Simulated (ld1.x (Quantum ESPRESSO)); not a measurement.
Pa (Z = 91) TM: all-electron and pseudo phase curves

| Quantity | Value |
| --- | --- |
| Element | protactinium (Pa) |
| Generator | ld1.x (Quantum ESPRESSO) 7.5 |
| Type | norm-conserving Troullier–Martins (Kleinman–Bylander form) |
| Functional | PBEsol |
| Relativity | scalar-relativistic |
| Frozen core | [Rn] |
| Valence charge | 5 |
| Reference configuration | 5f2 6d1 7s2 7p0 |
| Partial waves | 7s (bound): rc 2.70 bohr; 7p (bound, empty): rc 2.26 bohr; 6d (bound): rc 3.95 bohr; 5f (bound): rc 1.20 bohr |
| Local potential | all-electron potential smoothed inside 2.40 bohr (lloc = -2) |
| Core correction | Bessel-smoothed model core inside 0.90 bohr |

The phase is arctan(r·u′/u) with u = r·R(r), unwrapped; energies in Ry, scanned from -2 to 5 Ry. A pole is an energy at which the radial function vanishes at the test radius. The pseudo phase is shifted by a multiple of π to meet the all-electron one at the reference energy, and phase errors are pseudo minus all-electron; the curves can meet again beyond the range given. Levels narrower than the energy grid can be missing from the lists of poles.

| channel | radius (bohr) | reference energy (Ry) | poles, all-electron | poles, pseudo | unbroken range about the reference energy with phases within 0.05 rad | phase error 1 Ry above the reference energy (rad) |
| --- | --- | --- | --- | --- | --- | --- |
| s | 4.30 | -0.31 | 0.33, 3.75 | -1.07, 0.36, 3.52 | -1.0 to 1.3 | +0.014 |
| p | 4.30 | -0.08 | -1.63, 1.18, 4.92 | 1.67 | not even at the reference energy | +0.069 |
| d | 4.30 | -0.18 | 0.07, 2.60 | 0.07, 2.51 | below 1.0 | -0.014 |
| f | 4.30 | -0.17 | -0.15, 1.78, 4.83 | -0.15, 1.86 | below 0.7 | +0.083 |

The ghost test of this file was not conclusive. The 7p radius (2.26 bohr) lies inside the outermost node of the all-electron wave (2.27 bohr), which a nodeless pseudo-wave cannot match soundly.

Phases in the f channel:

| E (Ry) | all-electron | pseudo |
| --- | --- | --- |
| -2.00 | 1.416 | 1.416 |
| -1.76 | 1.407 | 1.407 |
| -1.52 | 1.396 | 1.396 |
| -1.28 | 1.383 | 1.383 |
| -1.04 | 1.366 | 1.366 |
| -0.80 | 1.343 | 1.343 |
| -0.56 | 1.308 | 1.308 |
| -0.32 | 1.219 | 1.220 |
| -0.08 | -1.776 | -1.775 |
| 0.16 | -1.931 | -1.929 |
| 0.40 | -2.116 | -2.107 |
| 0.64 | -2.635 | -2.592 |
| 0.88 | -3.852 | -3.779 |
| 1.12 | -4.388 | -4.356 |
| 1.36 | -4.570 | -4.549 |
| 1.60 | -4.663 | -4.645 |
| 1.84 | -4.726 | -4.707 |
| 2.08 | -4.780 | -4.757 |
| 2.32 | -4.839 | -4.805 |
| 2.56 | -4.923 | -4.863 |
| 2.80 | -5.090 | -4.950 |
| 3.04 | -5.691 | -5.131 |
| 3.28 | -7.148 | -5.769 |
| 3.52 | -7.555 | -7.128 |
| 3.76 | -7.684 | -7.531 |
| 4.00 | -7.749 | -7.664 |
| 4.24 | -7.790 | -7.731 |
| 4.48 | -7.820 | -7.773 |
| 4.72 | -7.844 | -7.802 |
| 4.96 | -7.866 | -7.826 |

Run time: the calculation behind this took 3 s on one thread (processor not recorded).
